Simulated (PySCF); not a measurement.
Species: C₆H₆N (charge -1).
Z-matrix (Å and degrees, GFN2-xTB geometry), rows numbered from 1:
```
C 
N   1  1.2749
C   2  1.3567  1  124.54
C   3  1.4176  2  121.94  1  -179.59
C   4  1.3766  3  108.26  2  -179.88
C   5  1.4100  4  108.27  3     0.06
C   6  1.3766  5  108.57  4    -0.05
H   1  1.0865  2  118.08  3  -179.94
H   1  1.0980  2  126.27  3     0.16
H   4  1.0802  3  124.99  2     0.16
H   5  1.0838  4  126.48  3   179.98
H   6  1.0844  5  125.31  4   179.95
H   7  1.0820  3  126.30  2    -0.00
```

The closed-shell ground state was solved at several levels (PySCF, density fitting, gas phase, non-relativistic). No diffuse functions stand in pcSseg-1, which bears on an anion's orbital energies.

| level | basis functions | total energy (Eh) | HOMO (eV) | LUMO (eV) | gap (eV) |
| --- | --- | --- | --- | --- | --- |
| PBE0/pcSseg-1 | 149 | -286.5957 | -0.18 | 4.33 | 4.51 |
| PBE0/def2-SVPD | 188 | -286.4408 | -0.30 | 4.07 | 4.37 |

Question: What might wB97X-D/def2-SVPD (188 basis functions) give for the same quantities?

Answer: Total energy -286.6724 Eh, HOMO -1.95 eV, LUMO 5.71 eV, gap 7.66 eV.

Question: Over all these levels, which gives the widest orbital gap and which the narrowest?

Answer: wB97X-D/def2-SVPD (range-separated hybrid) has the widest, 7.66 eV, and PBE0/def2-SVPD (global hybrid, 25 % exact exchange) the narrowest, 4.37 eV. The two share the basis. From the narrowest to the widest the HOMO moves by -1.65 eV and the LUMO by +1.64 eV.

One conformer stands for the species.

The pairwise dispersion term of wB97X-D wasn't added to the energies; at a given geometry it leaves orbitals and properties as they are.

Wall times with 13 atoms in the input: TDDFT wB97X-D/def2-SVPD, 24 s on one thread (processor not recorded); PBE0/pcSseg-1 NMR shielding, 36 s on one thread of AMD EPYC 7R43; TDDFT PBE0/def2-SVPD, 43 s on one thread of AMD EPYC 7R43. Each time covers all that its run computed. Some hosts were shared with other jobs, which can slow a run.
